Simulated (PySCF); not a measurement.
**Ionisation energy along the 3-electron series**

Calculated with PySCF 2.14 and a two-component X2C-1e Hamiltonian (Gaussian nucleus, no Breit or QED terms), each ion in its own even-tempered basis scaled to its charge; GMP2 freezes nothing and drops the highest virtual spinors. Values in eV. NIST values: (m) measured, (s) semi-empirical, (t) theoretical.

```tsv
ion	configuration	GHF (screened spin-orbit)	GMP2 (screened spin-orbit)	NIST
Md⁹⁸⁺	[He] 2s1	41619.1	41619.4	41548 ± 6 (t)
Lr¹⁰⁰⁺	[He] 2s1	43807.2	43807.5	43759 ± 6 (t)
```

Problem. Fill in the row of No⁹⁹⁺.

Solution. configuration: [He] 2s1; GHF (screened spin-orbit): 42701.3; GMP2 (screened spin-orbit): 42701.6; NIST: 42632 ± 6 (t).
